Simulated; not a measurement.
Harmonic frequencies (cm⁻¹) at PBE0-D4/def2-TZVP from the program: 141, 216, 247, 266, 308, 376, 662, 710, 746, 809, 844, 860, 901, 938, 955, 1281, 1445, 1449, 2227, 3051, 3134, 3142, 3919, 3923.

Each molecule was computed in one conformer, which needn't be the lowest.

Problem. Which molecule is it?
A. `CO[SiH2][SeH]`
B. `OC[SiH2]O`
C. `C[SiH](O)O`
D. `OCO[SiH3]`

Solution. C.

Wall times of runs on species here: PBE0-D4/def2-TZVP vibrational analysis (4 runs), 1.9 to 2.7 min each. They ran on 2 to 4 threads of Arm Neoverse V1 (where recorded). Some shared hosts; development build.
